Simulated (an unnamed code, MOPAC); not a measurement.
Species: TlCl, charge 0, multiplicity 1. SMILES: [Cl][Tl]
Coordinates optimised at B3LYP-D3(BJ)/def2-TZVP (unnamed code):
```xyz
2

Tl     0.0000     0.0000    -0.4393
Cl     0.0000     0.0000     2.0929
```
Charge 0, spin multiplicity 1.

Wanted: vertical electron affinity to the doublet, in eV. Conventions: open shells spin-unrestricted; no spin-orbit coupling; each state is the SCF solution reached for its charge and spin; LANL2DZ with its own core potentials from Na on; def2 sets with scalar-relativistic core potentials past Kr; 6-31G* and kin with 6d, 5d where marked. First-principles rows: single points at B3LYP-D3(BJ) geometries (unnamed code). Semi-empirical rows: differences of heats of formation at the shared geometry for vertical values.

| species | coefficient | E at B3LYP/6-31G* with LANL2DZ past Ar (unnamed code), Eh | E at PBE/def2-TZVPD (unnamed code), Eh | heat of formation at AM1 (MOPAC), kcal/mol |
|---|---|---|---|---|
| charge -1, doublet | -1 | -511.87381 | -632.67103 | 21.92 |
| charge 0, singlet | +1 | -511.88263 | -632.66173 | -2.56 |

 1 Eh = 27.2114 eV and 1 eV = 23.0605 kcal/mol.

### Question
Compute it at each level from the table.

### Answer

- B3LYP/6-31G* with LANL2DZ past Ar: the sum of coefficient times E is -0.00882 Eh, or -0.240 eV. Result: -0.24 eV.
- PBE/def2-TZVPD: the sum of coefficient times E is 0.00930 Eh, or 0.253 eV. Result: 0.25 eV.
- AM1: the sum of coefficient times heat of formation is -24.48 kcal/mol, or -1.06 eV.
